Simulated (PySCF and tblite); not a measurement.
Values are calculated unless marked as measured or tabulated.
System: C8H9N, numbered as in [CH:1]1=[CH:2][C@H:3]2[C@H:4]3[CH:5]=[CH:6][C@@H:7]1[NH:8][C@@H:9]23.

Motion: Cope rearrangement (breaking C3–C4, making C1–C6). GFN2-xTB gives an electronic barrier of 11.0 kcal/mol.

PBE0/pcSseg-1 + D3(BJ) on PBE0-D3(BJ)/def2-SVP geometries gives 9.5 kcal/mol and k(298 K) = 3.3×10⁶ s⁻¹.

(1) What does LC-wPBE/pcSseg-1 + D3(BJ) give on PBE0-D3(BJ)/def2-SVP geometries?

(2) At the first level the ¹³C lines of C1 / C3 span 2478 Hz and merge at 208 K (90 MHz). What does the second level predict?

Programs: tblite and PySCF.

## Answers

(1) A barrier of 17.1 kcal/mol, 7.5 above the first DFT barrier (from unrounded values) and, with GFN2-xTB thermal terms, ΔG‡(298 K) = 16.1 kcal/mol and k = 10 s⁻¹ (1 equivalent path).

(2) A span of 2690 Hz and merging at 387 K.

Run time: the run behind this (18 atoms in its input) took 6 min (wall time) on one thread of Arm Neoverse V1, with a peak memory of 1 GiB. The host was shared with other jobs.
